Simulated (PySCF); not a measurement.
C2H6F4Ga2O2, neutral, multiplicity 1.

```xyz
16

Ga     0.0000     0.0000     1.4465
Ga     0.0000     0.0000    -1.4465
O     -0.5772    -1.1154     0.0000
C     -0.5813    -2.5525     0.0000
H     -0.0566    -2.9198     0.8938
H     -1.6198    -2.9148     0.0000
H     -0.0566    -2.9198    -0.8938
F      1.2396    -0.8562     2.3372
F     -1.2396     0.8562     2.3372
O      0.5772     1.1154     0.0000
C      0.5813     2.5525     0.0000
H      0.0566     2.9198    -0.8938
H      0.0566     2.9198     0.8938
H      1.6198     2.9148     0.0000
F      1.2396    -0.8562    -2.3372
F     -1.2396     0.8562    -2.3372
```
Charge 0, spin multiplicity 1.

The structure is a stationary point at B3LYP-D3(BJ)/def2-SVP. The isomer is the one that the SMILES or the coordinates give; other isomers of the formula were not compared. Other conformers were not sampled.

These are B3LYP/pcSseg-1 run with PySCF values and carry that method's errors. Non-relativistic, no solvent.

Question: Give the absolute GIAO shielding of each atom: isotropic value and principal components (ppm). (Estimate from the structure and the level; the computed values follow.)

Answer: 
```csv
atom,σ(iso),σ11,σ22,σ33,span
Ga1,1638.0,1473.0,1637.3,1803.7,330.6
Ga2,1638.0,1473.0,1637.3,1803.7,330.6
O3,303.6,252.2,315.4,343.3,91.1
C4,120.0,86.5,91.5,182.1,95.6
H5,27.3,21.7,25.5,34.7,13.0
H6,27.5,22.9,24.0,35.5,12.6
H7,27.3,21.7,25.5,34.7,13.0
F8,390.3,348.7,376.0,446.2,97.5
F9,390.3,348.7,376.0,446.2,97.5
O10,303.6,252.2,315.4,343.3,91.1
C11,120.0,86.5,91.5,182.1,95.6
H12,27.3,21.7,25.5,34.7,13.0
H13,27.3,21.7,25.5,34.7,13.0
H14,27.5,22.9,24.0,35.5,12.6
F15,390.3,348.7,376.0,446.2,97.5
F16,390.3,348.7,376.0,446.2,97.5
```
